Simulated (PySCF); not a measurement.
PySCF input:

```python
from pyscf import gto, scf, dft

mol = gto.M(
    atom='''
    Ge    0.00178174   -0.00229427    0.34278814
    F     0.71184924    1.29400621   -0.60448421
    F    -0.71818432   -1.28584881   -0.61431806
    ''',
    basis='def2-tzvpd',
    charge=0,
    spin=2,
    verbose=4,
)

mf = dft.UKS(mol, xc='tpss').density_fit(auxbasis='def2-universal-jkfit')
mf.grids.level = 3
mf.conv_tol = 1e-9
mf.max_cycle = 100
mf.max_memory = 1500
mf.kernel()
if not mf.converged:
    mf = mf.newton()
    mf.kernel(mf.make_rdm1())
for _ in range(2):
    mo, _, stable, _ = mf.stability(return_status=True)
    if stable:
        break
    mf.kernel(mf.make_rdm1(mo, mf.mo_occ))
mf.analyze()
```

Problem. What final total energy does it print?

Solution. -2276.72225 Eh (TPSS/def2-TZVPD).

This is an excited triplet: at this geometry the singlet lies 3.30 eV lower at RI-MP2/CBS(aug-cc-pVTZ,aug-cc-pVQZ)+[CCSD(T)-MP2]/aug-cc-pVTZ.
